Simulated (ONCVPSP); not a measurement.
## Which change was made? (Cm, ONCV)

```json
{
  "Element": "Cm",
  "Generator": "ONCVPSP 4.0.1",
  "Type": "optimised norm-conserving Vanderbilt (ONCV)",
  "Functional": "PBE",
  "Relativity": "non-relativistic",
  "Frozen core": "[Xe] 4f14",
  "Valence charge": "28",
  "Reference configuration": "5d10 5f7 6s2 6p6 6d1 (charge +2)",
  "Partial waves": "6s: rc 2.10 bohr, ncon 4, nbas 8, qcut 4.8 1/bohr, 3 projectors, debl 3.3 Ha; 6p: rc 1.90 bohr, ncon 4, nbas 8, qcut 3.8 1/bohr, 2 projectors, debl 2.2 Ha; 5d+6d: rc 1.30 bohr, ncon 5, nbas 9, qcut 11.5 1/bohr, 2 projectors; 5f: rc 1.30 bohr, ncon 5, nbas 9, qcut 12 1/bohr, 3 projectors, debl 1.5 Ha",
  "Local potential": "polynomial inside 1.30 bohr (lpopt 3, dvloc0 0 Ha)",
  "Core correction": "Teter function, fcfact 4.5, rcfact 1.7"
}
```

Cutoffs, loose and tight: the cutoffs (Ha) at which the residual kinetic energy of the hardest occupied pseudo-wave falls to 1 and 0.1 mHa per electron. They do not see the model core or the augmentation charge, which bear on the density cutoff. Test errors are all-electron minus pseudo excitation energies from the reference, over the configurations 5d10 5f7 6s2 6p6 6d1 7s2; 5d10 5f7 6s2 6p6 6d1 7s1; 5d10 5f7 6s2 6p6 6d0; 5d10 5f7 6s2 6p6 6d1 7s1.5; variants that change the core or the reference have their own tests.

The base gives: outcome: generated; cutoff, loose: 63 Ha; cutoff, tight: 72 Ha; bound ghosts: none; GHOST(+) flags above zero: s, p; largest test error (meV): -2.2.

(1) After one change the result is: outcome: generated; cutoff, loose: 90 Ha; cutoff, tight: 165 Ha; bound ghosts: none; GHOST(+) flags above zero: s, p; largest test error (meV): -2.0. Which change was it?
A. local potential polynomial inside 0.85 bohr (lpopt 5, dvloc0 3 Ha)
B. f: qcut 7.4
C. d: qcut 8.9

Results:

(1) C. The others give: f: qcut 7.4 → outcome: failed: ERROR pspot: first pseudo wave function has node, program will stop | local potential polynomial inside 0.85 bohr (lpopt 5, dvloc0 3 Ha) → outcome: generated; cutoff, loose: 63 Ha; cutoff, tight: 72 Ha; bound ghosts: s, p; GHOST(+) flags above zero: s; largest test error (meV): -2.2.

Timing: 4 timed runs behind this (1 unconverged or failed) lasted 2.4 to 8.6 s of wall time each, on one thread (processor not recorded).
